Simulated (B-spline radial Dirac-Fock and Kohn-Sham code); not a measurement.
The M4-N45N45 Auger spectrum of Pu⁺

System: the Pu⁺ ion in the configuration [Rn] 5f6 6d1 (an excited configuration).

Input of the calculation (task.json; shells as n, l, electrons):

```json
{"items": [{
  "Z": 94,
  "q": 1,
  "cfg": [[1, 0, 2], [2, 0, 2], [2, 1, 6], [3, 0, 2], [3, 1, 6], [3, 2, 10], [4, 0, 2], [4, 1, 6], [4, 2, 10], [4, 3, 14], [5, 0, 2], [5, 1, 6], [5, 2, 10], [5, 3, 6], [6, 0, 2], [6, 1, 6], [6, 2, 1]],
  "A": 244,
  "rrms": 5.8948,
  "do": ["binding", "quiet", "double"]
}]}
```

Launch: `python xray_run.py task.json out`

Model: Dirac-Fock (average of configuration) total-energy differences with a finite nucleus, the Breit interaction including its frequency dependence, and self-energy and vacuum-polarisation corrections. Program: an atomic code on a B-spline grid. The two-hole levels come from diagonalising the Coulomb interaction among the jj configurations; intensities are independent-particle Coulomb rates. Kinetic energies are from the vacuum level. No correlation. Open outer shells are spectators and are not coupled to the holes.

```tsv
kinetic energy (eV)	J	leading jj holes (weight)	leading LS term (weight)
2213.8	0	N4N4 (0.99)	³P0 (0.51)
2226.0	2	N4N4 (1.00)	³F2 (0.62)
2268.8	4	N4N5 (1.00)	¹G4 (0.85)
2269.6	1	N4N5 (1.00)	³P1 (1.00)
2271.7	2	N4N5 (1.00)	³P2 (0.51)
2276.6	3	N4N5 (1.00)	³F3 (1.00)
2308.7	0	N5N5 (0.99)	¹S0 (0.51)
2318.9	2	N5N5 (1.00)	¹D2 (0.49)
2323.2	4	N5N5 (1.00)	³F4 (0.85)
```

The intensity is shared as follows: 2268.8 eV 28.9 %, 2226.0 eV 25.6 %, 2276.6 eV 14.4 %, 2271.7 eV 13.2 %, 2269.6 eV 8.9 %, 2213.8 eV 8.4 %, 2318.9 eV 0.4 %, 2323.2 eV 0.1 %, 2308.7 eV 0.0 %.

The strongest line, by its leading LS label ¹G4, lies at 2268.8 eV. The mean weight of the leading component is 1.00 in jj and 0.70 in LS coupling, so jj labels describe these levels better.
